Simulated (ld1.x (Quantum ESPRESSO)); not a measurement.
Pseudopotential generation for Br: RRKJ, LDA (PZ), scalar-relativistic.

The input file (ld1.x (Quantum ESPRESSO) 7.5):

```
&input
   title='Br', zed=35., rel=1, dft='PZ', iswitch=3,
   config='[Ar] 3d10 4s2 4p5',
   nld=3, rlderiv=1.85, eminld=-7.0, emaxld=5.0, deld=0.02
 /
 &inputp
   pseudotype=2, tm=.false., rho0=0.001, lloc=2,
   nlcc=.true., rcore=0.50,
   file_pseudopw='Br.UPF', file_wfcaegen='ae.wfc', file_wfcncgen='nc.wfc', file_beta='beta', file_chi='chi'
 /
3
4S  1  0   2.00   0.00  1.15  1.15  0.0
4P  2  1   5.00   0.00  1.70  1.70  0.0
3D  3  2  10.00   0.00  0.55  0.55  0.0
 &test
   configts(1)='3d10 4s2 4p5'
 /
```

Command:

```bash
ld1.x < Br.in > Br.out
```

Resulting log (shortened: banner, matrices, multipoles, cross overlaps and the repeated all-electron block are left out):

```
[... start of the log left out ...]

     normalization and overlap integrals

     s(1S/1S) =  1.000000  <r> =   0.0428  <r2> =    0.0025  r(max) =   0.0279
     s(2S/2S) =  1.000000  <r> =   0.1898  <r2> =    0.0425  r(max) =   0.1604
     s(2P/2P) =  1.000000  <r> =   0.1656  <r2> =    0.0336  r(max) =   0.1280
     s(3S/3S) =  1.000000  <r> =   0.5526  <r2> =    0.3514  r(max) =   0.4817
     s(3P/3P) =  1.000000  <r> =   0.5649  <r2> =    0.3741  r(max) =   0.4817
     s(3D/3D) =  1.000000  <r> =   0.5909  <r2> =    0.4336  r(max) =   0.4305
     s(4S/4S) =  1.000000  <r> =   1.6700  <r2> =    3.2062  r(max) =   1.4115
     s(4P/4P) =  1.000000  <r> =   2.1030  <r2> =    5.2253  r(max) =   1.6606

     ------------------------ End of All-electron run ------------------------

     --------------------- Generating NC pseudopotential ---------------------

      Generating local pot.: lloc=2, matching radius rcloc =   0.5500

      Computing core charge for nlcc:

       r > 0.50 : true rho core
       r < 0.50 : rho core = a sin(br)/r    a=  41.47  b=   4.32

      Integrated core pseudo-charge :   9.18
     Message from routine compute phi:
     negative determinant

      ld=   0.873400 f2ae  3.486425 faenor  0.182261
           0        1214        1213   98.953687585127284

 %%%%%%%%%%%%%%%%%%%%%%%%%%%%%%%%%%%%%%%%%%%%%%%%%%%%%%%%%%%%%%%%%%%%%%%%%%%%%%
     Error in routine compute_chi (1):
     n is too large
 %%%%%%%%%%%%%%%%%%%%%%%%%%%%%%%%%%%%%%%%%%%%%%%%%%%%%%%%%%%%%%%%%%%%%%%%%%%%%%

     stopping ...
```

The run stopped because the Bessel-function wave could not be built (negative determinant in compute_phi), and the routine for χ then failed on it.

The run took about 0.09 s on one core of a shared server CPU.
